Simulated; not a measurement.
Compare A (`[BH2][GeH2][CH]=O`) with its isomer B (`B1[CH2][GeH2][O]1`).

Gas-phase electronic energies from the program, PBE0-D4/def2-TZVP geometries. CBS: MP2 limit from def2 TZ/QZ plus the TZ coupled-cluster correction, frozen cores. Functionals use def2-TZVPP. B3LYP here is the variant with VWN-RPA as its local correlation; programs differ in this. For Ge outer-core shells are correlated without core-valence functions, which leaves a few kJ/mol of doubt a bond. Scalar relativity is left out up to krypton. Each species was taken in one conformer, which may not be the lowest.

Which isomer does CCSD(T)/CBS put lower? Give the gap. (Estimate.)

The calculation gave: B, by 74.8 kcal/mol.

Give E(B) − E(A) in kcal/mol with ωB97M-V, CCSD(T)/def2-SVP, B3LYP, BLYP-D4, PBE-D4, r2SCAN-D4, CCSD/def2-TZVPP. (An estimate is asked.)

The calculation gave: ωB97M-V -75.3, CCSD(T)/def2-SVP -72.2, B3LYP -69.0, BLYP-D4 -65.3, PBE-D4 -69.8, r2SCAN-D4 -73.2, CCSD/def2-TZVPP -73.8. None reverses the order clearly.

Does the order hold for the free energy at 298.15 K (harmonic terms from PBE0-D4)? (An estimate is asked.)

Computed: Yes: G(B) − G(A) = -69.1 kcal/mol, for one conformer each. Modes under 60 cm⁻¹, often nearly free rotors, make the harmonic entropy too high.

Largest T1 diagnostic: 0.016.

At CCSD(T), def2-SVP lies +2.5 kcal/mol from the extrapolated value and def2-TZVPP +0.7 kcal/mol. From PBE to PBE0 (25 % exact exchange), in def2-TZVPP and without D4, E(B) − E(A) moves by −4.4 kcal/mol.

Wall times of runs on species here (9 atoms): BLYP-D4/def2-TZVPP single point (2 runs), 2.8 to 3.2 s each; r2SCAN-D4/def2-TZVPP single point (2 runs), 6.5 to 7.5 s each; wB97M-V/def2-TZVPP single point (2 runs), 15 to 17 s each; PBE0-D4/def2-TZVP vibrational analysis (2 runs), 2.4 to 2.7 min each. They ran on 2 to 4 threads of Arm Neoverse V1 (where recorded). Some hosts were shared with other jobs. The program was a development build.
